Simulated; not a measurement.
Exchange energies: the exact (Fock) value of the Kohn-Sham orbitals and density-functional approximations, as 100 (|E| - |E exact|)/|E exact|, negative where the magnitude is too small. Species: Hg [Hg]; Rn [Rn]; Am+ [Rn] 5f7 7s1; Ru3+ [Kr] 4d5. All-electron calculation, non-relativistic Kohn-Sham, exchange-only B88, spin-polarised, spherical densities, point nucleus. Program: a radial shooting solver on a logarithmic mesh with Libxc functionals. Every spin shell is full or empty, so the densities are truly spherical. Functionals are evaluated on that one density, not self-consistently.

functional             Hg        Rn       Am+      Ru3+
exact (hartree)  -345.000  -387.315  -454.631  -128.318
LDA                 -3.77     -3.72     -3.51     -5.17
B88                 +0.09     +0.02     +0.06     0.00
PBE                 -0.31     -0.38     -0.33     -0.47
PBEsol              -1.77     -1.78     -1.67     -2.41
revPBE              -0.23     -0.30     -0.25     -0.30
SOGGA               -1.77     -1.79     -1.68     -2.43
B86b                +0.03     -0.04     -0.01     -0.02
TPSS                -0.40     -0.48     -0.46     -0.25
revTPSS             -0.87     -0.93     -0.88     -0.91
SCAN                +0.08     +0.02     +0.02     +0.19
r2SCAN              -0.16     -0.22     -0.22     -0.09
MS2                 -0.64     -0.70     -0.67     -0.55
Tao-Mo              -0.81     -0.87     -0.82     -0.79
TASK                -1.81     -1.79     -1.70     -2.31

Run times: 4 timed runs behind this needed 0.29 to 0.51 s of wall time each, on one thread (processor not recorded).
